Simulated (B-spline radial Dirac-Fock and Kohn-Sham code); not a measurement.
U³³⁺: scattering cross sections and density moments

System: uranium as U³³⁺, configuration 1s2 2s2 2p6 3s2 3p6 3d10 4s2 4p6 4d10 4f13.

The run's input, task.json:

```json
{"items": [{
  "Z": 92,
  "q": 33,
  "cfg": [[1, 0, 2], [2, 0, 2], [2, 1, 6], [3, 0, 2], [3, 1, 6], [3, 2, 10], [4, 0, 2], [4, 1, 6], [4, 2, 10], [4, 3, 13]],
  "A": 238,
  "rrms": 5.8571,
  "do": ["scatter"],
  "s": [0.0, 0.05, 0.1, 0.15, 0.2, 0.25, 0.3, 0.35, 0.4, 0.45, 0.5, 0.6, 0.7, 0.8, 0.9, 1.0, 1.1, 1.2, 1.4, 1.6, 1.8, 2.0, 2.5, 3.0, 3.5, 4.0, 5.0, 6.0],
  "pz": [0, 0.1, 0.2, 0.3, 0.4, 0.5, 0.6, 0.8, 1.0, 1.2, 1.4, 1.6, 1.8, 2.0, 2.5, 3.0, 4.0, 5.0, 7.0, 10.0, 15.0, 20.0, 30.0, 40.0, 60.0, 100.0],
  "hv_scatter": [1000, 2000, 5000, 8047.8, 30000, 50000, 100000, 200000]
}]}
```

Launch: `python xray_run.py task.json out`

Level of theory: Dirac-Fock densities; a radial finite-basis atomic code.

```
Sum of ⟨r⟩                          : 13.50 bohr
Sum of ⟨r²⟩                         : 4.510 bohr²
Sum of ⟨1/r⟩                        : 747.31 per bohr
Langevin diamagnetic susceptibility : -3.57 × 10⁻⁶ cm³/mol
Lamb shielding (α²/3)Σ⟨1/r⟩         : 13270 ppm
```

Coherent scattering is the Thomson cross section weighted by f₀², without anomalous dispersion; incoherent scattering is Klein-Nishina weighted by S. The Lamb formula is the non-relativistic shielding expression. Electron correlation is left out. A dash stands where the photon energy is too low for the approximation behind that column; near and below the binding energies the other columns are rough too.

```csv
hν (keV),coherent (b),incoherent (b),incoherent per electron (b)
1,2307,–,–
2,2282,–,–
5,2119,–,–
8.0478,1862,–,–
30,558.4,13.34,0.226
50,278.0,18.25,0.309
100,92.89,21.73,0.368
200,28.08,20.99,0.356
```

Values without a named source are computed, but for edge energies of neutral atoms, which are taken from tables.
